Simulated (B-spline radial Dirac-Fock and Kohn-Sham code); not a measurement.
# Auger decay of the M2 hole in No⁴⁺

System: No⁴⁺, configuration [Rn] 5f12.

These are calculated numbers from a radial B-spline solver; the model is independent-particle radiative and Coulomb Auger rates from relativistic LDA hole-state orbitals, with Dirac-Fock energies. Kinetic energies are configuration averages from the vacuum level; the two-hole energies are estimated from single-hole states.

```csv
transition,kinetic energy (eV),width (meV),share (%)
M2-M4N2,194.4,865,5.4
M2-M3N4,265.3,208,1.3
M2-M5N1,272.7,117,0.7
M2-M3N5,341.4,340,2.1
M2-M5N2,479.4,972,6.1
M2-M4N3,622.5,398,2.5
M2-M3N6,–,456,2.9
M2-M3N7,–,344,2.2
M2-M4N4,947.4,274,1.7
M2-M4N5,1020.9,571,3.6
M2-M4N6,–,2670,16.7
M2-M4N7,–,4240,26.6
M2-M4O1,1624.8,218,1.4
M2-M4O2,1713.8,185,1.2
M2-M5N6,–,172,1.1
M2-M4O5,1975.1,127,0.8
M2-M5O2,1999.2,154,1.0
M2-M4O6,2125.4,231,1.4
M2-M4O7,2128.1,380,2.4
M2-N2N3,3767.8,164,1.0
M2-N2N4,4097.2,170,1.1
M2-N2N5,4165.4,260,1.6
M2-N2N7,–,171,1.1
M2-N6N7,–,178,1.1
```

A dash stands for an energy that rests on an unreliable hole state.

Coster-Kronig rates are the weakest part of this model and often come out 1.5 to 2.5 times too large. The listed channels hold 87 % of the non-radiative rate. Summed by principal shells, of 15.9 eV in all: MMN 74.7 %, MMO 11.8 %, MNN 8.9 %, MNO 3.0 %, MMP 1.0 %, MNP 0.3 %.
